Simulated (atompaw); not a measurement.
uranium (U): PAW (atompaw) pseudisation with PBE, scalar-relativistic reference atom.

uranium, PAW, made with atompaw 4.2.0.5 (PBE, scalar-relativistic). Core [Xe] 4f14, reference 5d10 5f3 6s2 6p6 6d1 7s2 7p0. Waves: 6s (bound): rc 2.40 bohr; 7s (bound): rc 3.08 bohr; 6p (bound): rc 2.52 bohr; 7p (bound, empty): rc 3.08 bohr; 5d (bound): rc 1.06 bohr; 6d (bound): rc 3.08 bohr; 5f (bound): rc 3.08 bohr; 5f channel at 1.25 Ry: rc 3.08 bohr. Local part: troulliermartins scheme with l = 4 at 0 Ry, radius 3.02 bohr. Core correction: smooth core density matched at 2.34 bohr. Augmentation charge: sinc compensation charge, radius 2.68 bohr; PAW radius 3.08 bohr; waves and projectors: custom polynom2 7 10 vanderbiltortho.

All-electron outer shells of the reference configuration (PBE, scalar-relativistic, ld1.x):

```
shell  level (eV)  outermost node (bohr)  outermost maximum (bohr)
   5s     -310.29                   0.37                      0.63
   5p     -207.22                   0.41                      0.71
   5d      -98.98                   0.43                      0.80
   6s      -47.86                   0.78                      1.35
   6p      -23.24                   0.89                      1.61
   7s       -4.23                   1.75                      3.50
   5f       -3.34                   0.44                      1.05
   6d       -2.33                   1.07                      2.41
   7p       -1.15                   2.22                      4.97
```

Question: Does the generator finish with these settings?

Answer: Yes, a potential is produced.

Question: Is the overlap operator S = 1 + Σ q|β⟩⟨β| positive definite (Bessel basis up to 400 Ry)?

Answer: Yes: its lowest eigenvalue is 0.40 (s channel).

An occupied level of the Bessel-basis test differs from the generator's by 0.31 Ry, so cutoffs and ghosts were not judged.

The atompaw run behind this needed 10 s of wall time on one thread (processor not recorded).
